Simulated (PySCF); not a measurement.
C$_{3}$H$_{8}$BeSe, singlet, geometry from GFN2-xTB (such geometries of metal compounds can be far from the true shape); PBE0/6-31G, IEF-PCM(n-hexane) in PySCF.

Input for PySCF:
```python
from pyscf import gto, scf, dft, solvent

mol = gto.M(
    atom='''
Be   -0.200939   -0.441753    0.359619
C    -1.095410   -1.526530   -0.645940
C    -0.533697   -2.903364   -1.030246
C    -1.180226   -0.653436   -1.918214
H    -2.134270   -1.712996   -0.347810
H    -1.147354   -3.358389   -1.809205
H     0.482785   -2.823929   -1.408471
H    -0.524935   -3.570297   -0.172007
H    -1.629673    0.317468   -1.710941
H    -1.793003   -1.147933   -2.673088
H    -0.195651   -0.484483   -2.352034
Se    0.686325    1.287194    0.837323
H     1.266795    1.282958    2.132486
''',
    basis='6-31g',
    charge=0,
    spin=0,
    verbose=4,
)

mf = dft.RKS(mol)
mf.xc = 'pbe0'
mf = mf.PCM()
mf.with_solvent.method = 'IEF-PCM'
mf.with_solvent.eps = 1.8819
mf.kernel()
mf.analyze()
```

What the program printed (banner, timings and long lists left out):

```
PySCF version 2.14.0

[INPUT] verbose = 4
[INPUT] num. atoms = 13
[INPUT] num. electrons = 64
[INPUT] charge = 0
[INPUT] spin (= nelec alpha-beta = 2S) = 0
[INPUT] symmetry False subgroup None
[INPUT] Mole.unit = angstrom
[INPUT] Symbol           X                Y                Z      unit          X                Y                Z       unit  Magmom
[INPUT]  1 Be    -0.200939000000  -0.441753000000   0.359619000000 AA   -0.379719677744  -0.834792184705   0.679581419190 Bohr   0.0
[INPUT]  2 C     -1.095410000000  -1.526530000000  -0.645940000000 AA   -2.070024894110  -2.884723620932  -1.220649692902 Bohr   0.0
[INPUT]  3 C     -0.533697000000  -2.903364000000  -1.030246000000 AA   -1.008541163502  -5.486562799922  -1.946882780929 Bohr   0.0
[INPUT]  4 C     -1.180226000000  -0.653436000000  -1.918214000000 AA   -2.230303905091  -1.234815079931  -3.624899108306 Bohr   0.0
[INPUT]  5 H     -2.134270000000  -1.712996000000  -0.347810000000 AA   -4.033185775875  -3.237093292475  -0.657265643385 Bohr   0.0
[INPUT]  6 H     -1.147354000000  -3.358389000000  -1.809205000000 AA   -2.168184827924  -6.346435429752  -3.418901953194 Bohr   0.0
[INPUT]  7 H      0.482785000000  -2.823929000000  -1.408471000000 AA    0.912331427048  -5.336452405217  -2.661624444392 Bohr   0.0
[INPUT]  8 H     -0.524935000000  -3.570297000000  -0.172007000000 AA   -0.991983383199  -6.746883513356  -0.325046121508 Bohr   0.0
[INPUT]  9 H     -1.629673000000   0.317468000000  -1.710941000000 AA   -3.079635642598   0.599927573313  -3.233209905289 Bohr   0.0
[INPUT] 10 H     -1.793003000000  -1.147933000000  -2.673088000000 AA   -3.388284610524  -2.169278979350  -5.051404226861 Bohr   0.0
[INPUT] 11 H     -0.195651000000  -0.484483000000  -2.352034000000 AA   -0.369726805997  -0.915540182008  -4.444700095665 Bohr   0.0
[INPUT] 12 Se     0.686325000000   1.287194000000   0.837323000000 AA    1.296966282442   2.432444129183   1.582311147799 Bohr   0.0
[INPUT] 13 H      1.266795000000   1.282958000000   2.132486000000 AA    2.393895605968   2.424439249320   4.029814504469 Bohr   0.0

nuclear repulsion = 257.791143542103
number of shells = 47
number of NR pGTOs = 210
number of NR cGTOs = 79
basis = 6-31g
ecp = {}

******** <class 'pyscf.solvent._attach_solvent.PCMRKS'> ********
method = PCMRKS
initial guess = minao
damping factor = 0
level_shift factor = 0
DIIS = <class 'pyscf.scf.diis.CDIIS'>
diis_start_cycle = 1
diis_space = 8
diis_damp = 0
SCF conv_tol = 1e-09
SCF conv_tol_grad = None
SCF max_cycles = 50
direct_scf = True
direct_scf_tol = 1e-13
XC library pyscf.dft.libxc version 7.1.2
    S. Lehtola, C. Steigemann, M. J. T. Oliveira, and M. A. L. Marques,  SoftwareX 7, 1–5 (2018)
XC functionals = pbe0
    C. Adamo and V. Barone,  J. Chem. Phys. 110, 6158 (1999)
    M. Ernzerhof and G. E. Scuseria,  J. Chem. Phys. 110, 5029 (1999)
radial grids:
    Treutler-Ahlrichs [JCP 102, 346 (1995); DOI:10.1063/1.469408] (M4) radial grids

becke partition: Becke, JCP 88, 2547 (1988); DOI:10.1063/1.454033
pruning grids: <function nwchem_prune>
grids dens level: 3
symmetrized grids: False
atomic radii adjust function: <function treutler_atomic_radii_adjust>
small_rho_cutoff = 0
******** <class 'pyscf.solvent.pcm.PCM'> (In testing) ********

WARN: PCM is an experimental feature. It is still in testing.
Features and APIs may be changed in the future.

lebedev_order = 29 (302 grids per sphere)
eps = 1.8819
frozen = False
Set gradient conv threshold to 3.16228e-05
Initial guess from minao.
tot grids = 154968
PCM E_diel = -0.000482059898910094
Solvent Energy = -0.000482059898910094
init E= -2534.00485779356
  HOMO = -0.298538140339633  LUMO = -0.0599850929425405  gap/eV = 6.49136
PCM E_diel = -0.00470319264254327
Solvent Energy = -0.00470319264254327
cycle= 1 E= -2534.537205987  delta_E= -0.532  |g|= 0.446  |ddm|= 3.17
  HOMO = -0.207068600928435  LUMO = -0.00411138954021695  gap/eV = 5.52275
PCM E_diel = -0.00200024098430853
Solvent Energy = -0.00200024098430853
cycle= 2 E= -2534.52981574041  delta_E= 0.00739  |g|= 0.491  |ddm|= 1.14
  HOMO = -0.257967249718212  LUMO = -0.0173767392014654  gap/eV = 6.54680
PCM E_diel = -0.00269055423090869
Solvent Energy = -0.00269055423090869
cycle= 3 E= -2534.59192478965  delta_E= -0.0621  |g|= 0.0348  |ddm|= 0.561
  HOMO = -0.26383139064122  LUMO = -0.0178952999836346  gap/eV = 6.69226
PCM E_diel = -0.00286878006789893
Solvent Energy = -0.00286878006789893
cycle= 4 E= -2534.59224450211  delta_E= -0.00032  |g|= 0.0162  |ddm|= 0.0658
  HOMO = -0.262886664112656  LUMO = -0.017893737969128  gap/eV = 6.66660
PCM E_diel = -0.00282410825112052
Solvent Energy = -0.00282410825112052
cycle= 5 E= -2534.59230128258  delta_E= -5.68e-05  |g|= 0.00249  |ddm|= 0.0207
  HOMO = -0.262511060999198  LUMO = -0.0176211966456443  gap/eV = 6.66379
PCM E_diel = -0.00282052262131479
Solvent Energy = -0.00282052262131479
cycle= 6 E= -2534.59230317401  delta_E= -1.89e-06  |g|= 0.000659  |ddm|= 0.00515
  HOMO = -0.262597385978128  LUMO = -0.017661901610091  gap/eV = 6.66503
PCM E_diel = -0.0028208394243394
Solvent Energy = -0.0028208394243394
cycle= 7 E= -2534.59230328484  delta_E= -1.11e-07  |g|= 0.000213  |ddm|= 0.000941
  HOMO = -0.262610710620994  LUMO = -0.0176684280643662  gap/eV = 6.66522
PCM E_diel = -0.00282096068889346
Solvent Energy = -0.00282096068889346
cycle= 8 E= -2534.59230329619  delta_E= -1.14e-08  |g|= 1.66e-05  |ddm|= 0.000216
  HOMO = -0.262609796961679  LUMO = -0.0176643319127496  gap/eV = 6.66531
PCM E_diel = -0.00282111590321224
Solvent Energy = -0.00282111590321224
cycle= 9 E= -2534.59230329631  delta_E= -1.18e-10  |g|= 6.35e-06  |ddm|= 5.19e-05
  HOMO = -0.26260919694955  LUMO = -0.0176652085571547  gap/eV = 6.66527
PCM E_diel = -0.00282104334727549
Solvent Energy = -0.00282104334727549
Extra cycle  E= -2534.59230329633  delta_E= -1.73e-11  |g|= 6.05e-06  |ddm|= 1.89e-05
converged SCF energy = -2534.59230329633
**** SCF Summaries ****
Total Energy =                       -2534.592303296328282
Nuclear Repulsion Energy =             257.791143542102759
One-electron Energy =                -4035.882714432117155
Two-electron Energy =                 1243.502088637033467
Two-electron Coulomb Energy =         1352.477153348777620
DFT Exchange-Correlation Energy =     -108.975064711744068
HOMO-LUMO gap [eV] =                     6.665265421423870
**** MO energy ****
MO #1   energy= -454.170949422334  occ= 2
MO #2   energy= -58.1597374891223  occ= 2
MO #3   energy= -52.1740123207197  occ= 2
MO #4   energy= -52.1721584649617  occ= 2
MO #5   energy= -52.1712646530485  occ= 2
MO #6   energy= -10.2134454361587  occ= 2
MO #7   energy= -10.2071642140359  occ= 2
MO #8   energy= -10.2049828566249  occ= 2
MO #9   energy= -7.84775354832841  occ= 2
MO #10  energy= -5.77673539831631  occ= 2
MO #11  energy= -5.76883654780396  occ= 2
MO #12  energy= -5.76526206108865  occ= 2
MO #13  energy= -4.06325461916064  occ= 2
MO #14  energy= -2.07812921159358  occ= 2
MO #15  energy= -2.07600420702633  occ= 2
MO #16  energy= -2.0720902193435   occ= 2
MO #17  energy= -2.06622002077856  occ= 2
MO #18  energy= -2.06602944143379  occ= 2
MO #19  energy= -0.795236701476016 occ= 2
MO #20  energy= -0.718904407422174 occ= 2
MO #21  energy= -0.699299952634394 occ= 2
MO #22  energy= -0.57922255643528  occ= 2
MO #23  energy= -0.460748965581617 occ= 2
MO #24  energy= -0.445401189044502 occ= 2
MO #25  energy= -0.423814249844743 occ= 2
MO #26  energy= -0.406650163896197 occ= 2
MO #27  energy= -0.389633089521854 occ= 2
MO #28  energy= -0.338037206041785 occ= 2
MO #29  energy= -0.333426374708209 occ= 2
MO #30  energy= -0.306008654710217 occ= 2
MO #31  energy= -0.266067031963949 occ= 2
MO #32  energy= -0.26260919694955  occ= 2
MO #33  energy= -0.0176652085571547 occ= 0
MO #34  energy= 0.0129795589566588 occ= 0
MO #35  energy= 0.0371947646029334 occ= 0
MO #36  energy= 0.114503154474602  occ= 0
MO #37  energy= 0.127481962591177  occ= 0
MO #38  energy= 0.161538334547091  occ= 0
MO #39  energy= 0.173669800803015  occ= 0
MO #40  energy= 0.179899331824087  occ= 0
 ** Mulliken pop on meta-lowdin orthogonal AOs  **
 ** Mulliken pop  **
 ** Mulliken atomic charges  **
charge of    0Be =      1.10016
charge of    1C =     -0.58402
charge of    2C =     -0.33075
charge of    3C =     -0.35573
charge of    4H =      0.10275
charge of    5H =      0.10003
charge of    6H =      0.10405
charge of    7H =      0.10839
charge of    8H =      0.10681
charge of    9H =      0.11072
charge of   10H =      0.10658
charge of   11Se =     -0.66448
charge of   12H =      0.09550
Dipole moment(X, Y, Z, Debye): -0.15285, -1.52500,  1.05143
```
